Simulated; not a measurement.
Reactions of BFH₄O₂Si, SMILES `B[Si](O)(O)F`.

Program: an electronic-structure code. Geometries: PBE0-D4/def2-TZVP. ΔE: electronic, gas phase. CCSD(T)/CBS is the MP2 limit (def2-TZVPP, def2-QZVPP) plus CCSD(T) − MP2 in def2-TZVPP, frozen cores. This one scheme is used for every species. DFT in def2-TZVPP. For Se outer-core shells are correlated without core-valence functions, which leaves a few kJ/mol of doubt a bond. Scalar relativity is left out up to krypton. One conformer a species, not always the lowest.

```
                                                          reaction  PBE0-D4 (kcal/mol)  PBE-D4 (kcal/mol)  HF/CBS(def2) (kcal/mol)
`B[Si](O)(O)F` + `N=C(O)[SiH3]` → `B/N=C(/O)[SiH3]` + `O[SiH](O)F`               -34.3              -35.3                    -31.7
                `B[Si](O)(O)F` + `CSC=N` → `BN=CSC` + `O[SiH](O)F`               -36.7              -38.1                    -32.8
                  `B[Si](O)(O)F` + H₂Se → `O[Si](O)(F)[SeH]` + BH₃               -18.8              -17.5                    -19.6
            `B[Si](O)(O)F` + `COC(O)S` → `BSC(O)OC` + `O[SiH](O)F`               -34.3              -35.1                    -30.2
                       `B[Si](O)(O)F` + NH₃ → `N[Si](O)(O)F` + BH₃               -21.0              -18.6                    -27.2
              `B[Si](O)(O)F` + `NC(F)S` → `BNC(F)S` + `O[SiH](O)F`               -39.2              -38.9                    -38.8
        `B[Si](O)(O)F` + `CO[SiH2]N` → `BN[SiH2]OC` + `O[SiH](O)F`               -38.3              -37.8                    -40.0
                `B[Si](O)(O)F` + `CBNC` → `BN(C)BC` + `O[SiH](O)F`               -30.0              -29.0                    -31.7
```

(1) Give the CCSD(T)/CBS values in the same order. (Estimate.)

Largest T1 diagnostic: 0.015, for `B/N=C(/O)[SiH3]`.

Answers

(1) Computed: -33.1, -35.2, -19.8, -33.8, -23.1, -40.5, -39.3, -32.0 kcal/mol.

Wall-clock times of runs on species here (3 to 14 atoms): PBE-D4/def2-TZVPP single point (19 runs), 0.65 to 6 s each on 2 to 4 threads, plus one NVIDIA H100 GPU for one of the runs; PBE0-D4/def2-TZVP vibrational analysis (12 runs), 3.5 s to 3.1 min each on 2 to 4 threads. They ran on various AMD EPYC, Arm Neoverse and Intel Xeon processors (where recorded). Some hosts and some GPUs were shared with other jobs. The program was a development build.
